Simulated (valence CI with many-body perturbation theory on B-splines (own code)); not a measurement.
## Sg75+: calculated level list

Method: configuration interaction combined with many-body perturbation theory (CI+MBPT): three valence electrons over a frozen Dirac-Fock core [Ar] 3d10, a basis of 11 s, 11 p, 9 d, 7 f, 5 g, 2 h, 1 i functions for each j, with the one-electron correlation potential Σ1 (screened to all orders), the two-electron term Σ2, the three-electron term Σ3, Breit, model QED; selected single and double excitations, second order for the rest (own B-spline code, finite nucleus).

No measured spectrum was set against this ion. As an estimate, large intervals hold to a few tenths of a per cent, small ones and those within an open d or f shell to about a per cent.

Levels 46 to 71 of 71, with energies above the lowest level, (4s^2 4p1/2) J=1/2. "Leading %" is the weight of the configuration and term that name the level; weights of strongly mixed levels are sums over their largest components and can fall short. In the jj column 3d3/2^4 stands for four electrons in 3d with j = 3/2. Lifetimes count E1, E2, E3, M1 and M2 decay at the calculated energies, and are blank where another channel may lead or the interval is too uncertain; long ones can be off by a factor of two.

| No. | Configuration | Term | J | E (eV) | Leading % | Lifetime | Second component | Leading jj |
| --- | --- | --- | --- | --- | --- | --- | --- | --- |
| 46 | 4s4p4d | ⁴F° | 9/2 | 1960.8 | 100 | 420 ps |  | 4s 4p3/2 4d5/2 (100 %) |
| 47 | 4s4p4d | ²D° | 5/2 | 1979.3 | 45 | 227 fs | 40 % 4s4p4d ⁴P° | 4s 4p3/2 4d5/2 (99 %) |
| 48 | 4s4p4d | ²F° | 7/2 | 1987.4 | 51 | 284 fs | 37 % 4s4p4d ⁴D° | 4s 4p3/2 4d5/2 (98 %) |
| 49 | 4s4p4d | ²D° | 3/2 | 1989.9 | 45 | 262 fs | 36 % 4s4p4d ²P° | 4s 4p3/2 4d5/2 (98 %) |
| 50 | 4s4p4d | ²F° | 7/2 | 2000.3 | 64 | 56.4 fs | 27 % 4s4p4d ⁴D° | 4s 4p3/2 4d5/2 (100 %) |
| 51 | 4s4p4d | ²P° | 1/2 | 2007.9 | 83 | 372 fs | 9 % 4s4p4d ⁴D° | 4s 4p3/2 4d5/2 (98 %) |
| 52 | 4s4p4d | ²P° | 3/2 | 2014.2 | 72 | 54.0 fs | 10 % 4s4p4d ⁴P° | 4s 4p3/2 4d5/2 (99 %) |
| 53 | 4s4p4d | ²D° | 5/2 | 2019.3 | 61 | 53.1 fs | 23 % 4s4p4d ²F° | 4s 4p3/2 4d5/2 (98 %) |
| 54 | 4p²4d | ²F | 5/2 | 2034.8 | 48 | 99.8 fs | 40 % 4p²4d ⁴F | 4p1/2 4p3/2 4d3/2 (97 %) |
| 55 | 4p²4d | ⁴F | 3/2 | 2038.8 | 42 | 72.6 fs | 25 % 4p²4d ⁴D | 4p1/2 4p3/2 4d3/2 (99 %) |
| 56 | 4p²4d | ⁴D | 1/2 | 2039.5 | 80 | 71.7 fs | 16 % 4p²4d ²P | 4p1/2 4p3/2 4d3/2 (100 %) |
| 57 | 4p²4d | ²G | 7/2 | 2046.1 | 56 | 74.2 fs | 25 % 4p²4d ²F | 4p1/2 4p3/2 4d3/2 (98 %) |
| 58 | 4p²4d | ²D | 3/2 | 2067.3 | 41 | 30.4 fs | 27 % 4p²4d ²P | 4p1/2 4p3/2 4d3/2 (96 %) |
| 59 | 4p²4d | ²D | 5/2 | 2068.8 | 37 | 32.5 fs | 17 % 4p²4d ²F | 4p1/2 4p3/2 4d3/2 (95 %) |
| 60 | 4p²4d | ²P | 1/2 | 2070.2 | 38 | 34.8 fs | 34 % 4p²4d ⁴P | 4p1/2 4p3/2 4d3/2 (95 %) |
| 61 | 4s4d² | ⁴F | 3/2 | 2128.6 | 72 | 27.7 fs | 22 % 4s4d² ²D | 4s 4d3/2^2 (96 %) |
| 62 | 4s4d² | ⁴F | 5/2 | 2140.0 | 38 | 24.2 fs | 26 % 4s4d² ²D | 4s 4d3/2^2 (93 %) |
| 63 | 4s4d² | ⁴P | 1/2 | 2151.1 | 49 | 25.5 fs | 34 % 4s4d² ²S | 4s 4d3/2^2 (94 %) |
| 64 | 4p²4d | ⁴D | 7/2 | 2169.5 | 49 | 77.5 fs | 34 % 4p²4d ⁴F | 4p1/2 4p3/2 4d5/2 (99 %) |
| 65 | 4p²4d | ²G | 9/2 | 2174.6 | 63 | 121 fs | 32 % 4p²4d ⁴F | 4p1/2 4p3/2 4d5/2 (94 %) |
| 66 | 4p²4d | ²P | 3/2 | 2180.2 | 50 | 80.6 fs | 22 % 4p²4d ⁴P | 4p1/2 4p3/2 4d5/2 (98 %) |
| 67 | 4p²4d | ²D | 5/2 | 2182.4 | 39 | 84.6 fs | 27 % 4p²4d ²F | 4p1/2 4p3/2 4d5/2 (96 %) |
| 68 | 4p²4d | ⁴P | 5/2 | 2196.9 | 44 | 70.1 fs | 27 % 4p²4d ²D | 4p1/2 4p3/2 4d5/2 (97 %) |
| 69 | 4p²4d | ²F | 7/2 | 2197.6 | 64 | 91.0 fs | 18 % 4p²4d ⁴F | 4p1/2 4p3/2 4d5/2 (93 %) |
| 70 | 4p²4d | ²D | 3/2 | 2203.9 | 59 | 78.1 fs | 18 % 4p²4d ²P | 4p1/2 4p3/2 4d5/2 (96 %) |
| 71 | 4p²4d | ²P | 1/2 | 2204.2 | 52 | 98.4 fs | 38 % 4p²4d ²S | 4p1/2 4p3/2 4d5/2 (95 %) |

The run behind this took 1.7 min (wall time) on one thread of Arm Neoverse V2. The host was shared with other jobs, which can slow a run.
